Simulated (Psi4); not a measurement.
Psi4 input (wB97X-D/6-311+G**):

```
memory 1500 MB

molecule {
1 1
F     0.66129100    0.55969500   -0.91586200
H     0.63578800    0.50609200   -1.85111100
O    -0.64788100   -0.54862400    0.88881900
H    -0.09629500   -1.12242200    1.45432000
H    -0.13496500   -0.11661900    0.11449400
H    -1.17310300    0.08468800    1.41449900
symmetry c1
no_reorient
no_com
}

set {
  basis 6-311+G**
  reference rks
  scf_type pk
  dft_radial_points 99
  dft_spherical_points 590
  e_convergence 1e-8
  d_convergence 1e-7
  maxiter 150
}

e = energy('wb97x-d')
print_out(f'\nFINAL {e:.10f} DIPOLE {variable("CURRENT DIPOLE")[0]:.6f} {variable("CURRENT DIPOLE")[1]:.6f} {variable("CURRENT DIPOLE")[2]:.6f}\n')
```

Output:

```
   => Loading Basis Set <=

    Name: 6-311+G**
    Role: ORBITAL
    Keyword: BASIS
    atoms 1      entry F          line   192 file 6-311pgss.gbs
    atoms 2, 4-6 entry H          line    42 file 6-311pgss.gbs
    atoms 3      entry O          line   171 file 6-311pgss.gbs

   => WB97X-D: Empirical Dispersion <=

    Chai and Head-Gordon Dispersion Correction
    Chai, J.-D.; Head-Gordon, M. (2010), J. Chem. Phys., 132: 6615-6620

        s6 =       1.000000

         ---------------------------------------------------------
                                   SCF
               by Justin Turney, Rob Parrish, Andy Simmonett
                          and Daniel G. A. Smith
                              RKS Reference
         ---------------------------------------------------------

  ==> Geometry <==

    Molecular point group: c1
    Full point group: C1

    Geometry (in Angstrom), charge = 1, multiplicity = 1:

       Center              X                  Y                   Z               Mass
    ------------   -----------------  -----------------  -----------------  -----------------
         F            0.661291000000     0.559695000000    -0.915862000000    18.998403162730
         H            0.635788000000     0.506092000000    -1.851111000000     1.007825032230
         O           -0.647881000000    -0.548624000000     0.888819000000    15.994914619570
         H           -0.096295000000    -1.122422000000     1.454320000000     1.007825032230
         H           -0.134965000000    -0.116619000000     0.114494000000     1.007825032230
         H           -1.173103000000     0.084688000000     1.414499000000     1.007825032230

  Running in c1 symmetry.

  Rotational constants: A =      8.41310  B =      0.26329  C =      0.26071 [cm^-1]
  Rotational constants: A = 252218.53687  B =   7893.37813  C =   7815.86503 [MHz]
  Nuclear repulsion =   42.408328650914910

  Charge       = 1
  Multiplicity = 1
  Electrons    = 20
  Nalpha       = 10
  Nbeta        = 10

  ==> Algorithm <==

  SCF Algorithm Type is PK.
  DIIS enabled.
  MOM disabled.
  Fractional occupation disabled.
  Guess Type is SAD.
  Energy threshold   = 1.00e-08
  Density threshold  = 1.00e-07
  Integral threshold = 1.00e-12

  ==> Primary Basis <==

  Basis Set: 6-311+G**
    Blend: 6-311+G**
    Number of shells: 36
    Number of basis functions: 68
    Number of Cartesian functions: 70
    Spherical Harmonics?: true
    Max angular momentum: 2

  ==> DFT Potential <==

   => LibXC <=

    Version 7.1.2
    S. Lehtola, C. Steigemann, M. J. T. Oliveira, and M. A. L. Marques,  SoftwareX 7, 1–5 (2018) (10.1016/j.softx.2017.11.002)

   => Composite Functional: WB97X-D <=

    wB97X-D Hyb-GGA Exchange-Correlation Functional

    J.-D. Chai and M. Head-Gordon,  Phys. Chem. Chem. Phys. 10, 6615–6620 (2008) (10.1039/B810189B)

    Deriv               =              1
    GGA                 =           TRUE
    Meta                =          FALSE

    Exchange Hybrid     =           TRUE
    MP2 Hybrid          =          FALSE

   => Exchange-Correlation Functionals <=

    1.0000   wB97X-D range-separated functional

   => Exact (HF) Exchange <=

    0.7780            HF,LR [omega = 0.2000]
    0.2220               HF

   => LibXC Density Thresholds  <==

    XC_HYB_GGA_XC_WB97X_D:  1.00E-14

   => Molecular Quadrature <=

    Radial Scheme          =       TREUTLER
    Pruning Scheme         =           NONE
    Nuclear Scheme         =       TREUTLER

    Blocking Scheme        =         OCTREE
    BS radius alpha        =              1
    Pruning alpha          =              1
    Radial Points          =             99
    Spherical Points       =            590
    Total Points           =         338491
    Total Blocks           =           2487
    Max Points             =            256
    Max Functions          =             68
    Weights Tolerance      =       1.00E-15

  ==> Integral Setup <==

  Using in-core PK algorithm.
   Calculation information:
      Number of atoms:                   6
      Number of AO shells:              36
      Number of primitives:             62
      Number of atomic orbitals:        70
      Number of basis functions:        68

      Integral cutoff                 1.00e-12
      Number of threads:                 1

  Performing in-core PK
  Using 8259093 doubles for integral storage.
  We computed 204811 shell quartets total.
  Whereas there are 222111 unique shell quartets.

  Computing range-separated integrals for PK
  We computed 204811 wK shell quartets total.
  Whereas there are 222111 wK unique shell quartets.

  ==> DiskJK: Disk-Based J/K Matrices <==

    J tasked:                  Yes
    K tasked:                  Yes
    wK tasked:                 Yes
    Omega:               2.000E-01
    Schwarz Cutoff:          1E-12


  Cached 100.0% of DFT collocation blocks in 0.528 [GiB].

  Minimum eigenvalue in the overlap matrix is 1.1719880795E-03.
  Reciprocal condition number of the overlap matrix is 1.7972355493E-04.
    Using symmetric orthogonalization.

  ==> Pre-Iterations <==

  SCF Guess: Superposition of Atomic Densities via on-the-fly atomic UHF (no occupation information).

   -------------------------
    Irrep   Nso     Nmo
   -------------------------
     A         68      68
   -------------------------
    Total      68      68
   -------------------------

  ==> Iterations <==

                        Total Energy        Delta E     RMS |[F,P]|

   @RKS iter SAD:  -177.01600764161194   -1.77016e+02   0.00000e+00
   @RKS iter   1:  -177.09410856212151   -7.81009e-02   8.15541e-03 DIIS/ADIIS
   @RKS iter   2:  -177.10964815743057   -1.55396e-02   7.96603e-03 DIIS/ADIIS
   @RKS iter   3:  -177.19265436768643   -8.30062e-02   4.10479e-04 DIIS/ADIIS
   @RKS iter   4:  -177.19294561864638   -2.91251e-04   1.52929e-04 DIIS/ADIIS
   @RKS iter   5:  -177.19297191009980   -2.62915e-05   6.49840e-05 DIIS
   @RKS iter   6:  -177.19297748451208   -5.57441e-06   3.86913e-06 DIIS
   @RKS iter   7:  -177.19297754467280   -6.01607e-08   6.06803e-07 DIIS
   @RKS iter   8:  -177.19297754664589   -1.97309e-09   1.18131e-07 DIIS
   @RKS iter   9:  -177.19297754670723   -6.13340e-11   2.43028e-08 DIIS
  Energy and wave function converged.

  ==> Post-Iterations <==

   Electrons on quadrature grid:
      Ntotal   =   20.0000000038 ; deviation = 3.787e-09

    Orbital Energies [Eh]
    ---------------------

    Doubly Occupied:

       1A    -25.055326     2A    -19.629226     3A     -1.560475
       4A     -1.499326     5A     -0.993029     6A     -0.984205
       7A     -0.889411     8A     -0.783417     9A     -0.762206
      10A     -0.758093

    Virtual:

      11A     -0.143730    12A     -0.084897    13A     -0.056249
      14A      0.004781    15A      0.007389    16A      0.018320
      17A      0.046077    18A      0.094086    19A      0.120246
      20A      0.137392    21A      0.221227    22A      0.231042
      23A      0.266585    24A      0.291861    25A      0.302415
      26A      0.414102    27A      0.685394    28A      0.731021
      29A      0.765459    30A      0.963240    31A      0.990014
      32A      1.088535    33A      1.100332    34A      1.108614
      35A      1.188723    36A      1.210003    37A      1.343655
      38A      1.351498    39A      1.519797    40A      1.544981
      41A      1.584117    42A      1.713814    43A      1.818312
      44A      1.853377    45A      1.935044    46A      2.134470
      47A      2.249082    48A      2.328408    49A      2.351809
      50A      2.475652    51A      3.011827    52A      3.048484
      53A      3.348712    54A      3.470385    55A      3.530955
      56A      3.635360    57A      3.697013    58A      3.851338
      59A      4.064370    60A      4.632767    61A      4.807528
      62A      5.379211    63A      5.466889    64A      6.123258
      65A      6.173765    66A      6.526647    67A     49.658008
      68A     66.642162

    Final Occupation by Irrep:
              A
    DOCC [    10 ]
    NA   [    10 ]
    NB   [    10 ]

  @RKS Final Energy:  -177.19297754670723

   => Energetics <=

    Nuclear Repulsion Energy =             42.4083286509149104
    One-Electron Energy =                -323.7029709301829143
    Two-Electron Energy =                 118.3002847815857450
    DFT Exchange-Correlation Energy =     -14.1978153164493257
    Empirical Dispersion Energy =          -0.0008047325756170
    VV10 Nonlocal Energy =                  0.0000000000000000
    Total Energy =                       -177.1929775467072545

Computation Completed

Properties will be evaluated at   0.000000,   0.000000,   0.000000 [a0]

Properties computed using the SCF density matrix

 Multipole Moments:

 ------------------------------------------------------------------------------------
     Multipole            Electronic (a.u.)      Nuclear  (a.u.)        Total (a.u.)
 ------------------------------------------------------------------------------------

 L = 1.  Multiply by 2.5417464519 to convert [e a0] to [Debye]
 Dipole X            :         -0.5210666           -0.0000076           -0.5210741
 Dipole Y            :         -0.4409492            0.0000038           -0.4409454
 Dipole Z            :          0.7239444           -0.0000076            0.7239368
 Magnitude           :                                                    0.9950054

 ------------------------------------------------------------------------------------

FINAL -177.1929775467 DIPOLE -0.521074 -0.440945 0.723937

*** Psi4 exiting successfully. Buy a developer a beer!
```

The dipole moment of an ion depends on the origin.

The geometry given is a B3LYP-D3(BJ)/def2-TZVP minimum.
